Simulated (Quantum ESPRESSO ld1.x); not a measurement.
The numbers below are computed, except where a source is named.
Task: The aim is neutral mendelevium in [Rn] 5f13 7s2. What will ld1.x (Quantum ESPRESSO 7.5) do with this input?

```
 &input
    zed=101.0,
    iswitch=1,
    rel=2,
    dft='PW',
    config='[Rn] 5f13 7s2',
    cau_fact=76.94,
    prefix='ld1',
    max_out_wfc=37,
    file_charge='ld1.rho',
 /
```

Result: Crashed. The program stops in dirsol with "no classical turning point found": with c below Z the Dirac equation of a point nucleus has no 1s solution.

Output (excerpt):

```
     Program LD1 v.7.5 starts

 %%%%%%%%%%%%%%%%%%%%%%%%%%%%%%%%%%%%%%%%%%%%%%%%%%%%%%%%%%%%%%%%%%%%%%%%%%%%%%
     Error in routine dirsol (1):
     no classical turning point found
 %%%%%%%%%%%%%%%%%%%%%%%%%%%%%%%%%%%%%%%%%%%%%%%%%%%%%%%%%%%%%%%%%%%%%%%%%%%%%%

     stopping ...
```

Run on one thread of a shared host, so times are rough (Intel(R) Xeon(R) Processor @ 2.60GHz): 0.47 s of CPU time, 0.5 s wall.
